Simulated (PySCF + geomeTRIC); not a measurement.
The multiplicity is imposed and other spin states were not computed.

Species: [Sc(NH3)6]3+ (charge 3, multiplicity 1).

Task: Give a relaxed geometry from BP86-D3(BJ)/def2-SVP run with PySCF + geomeTRIC.

Result: the end point of this relaxation.
Cartesian coordinates (Å) in one orientation:
```xyz
25

Sc    -0.005    -0.039     0.015
N     -1.111    -2.064    -0.100
H     -2.129    -2.002    -0.301
H     -1.074    -2.635     0.767
H     -0.762    -2.717    -0.830
N     -2.030     1.012     0.384
H     -2.673     1.031    -0.432
H     -1.963     2.012     0.658
H     -2.611     0.597     1.138
N      1.928    -1.297    -0.124
H      2.803    -0.792     0.119
H      2.132    -1.687    -1.066
H      1.955    -2.134     0.491
N      0.226     0.008     2.314
H     -0.367    -0.673     2.829
H     -0.010     0.915     2.763
H      1.182    -0.194     2.667
N      1.269     1.885    -0.122
H      1.852     2.091     0.713
H      0.727     2.762    -0.256
H      1.953     1.906    -0.904
N     -0.309     0.228    -2.260
H     -1.064    -0.352    -2.677
H      0.519    -0.004    -2.845
H     -0.552     1.192    -2.563
```
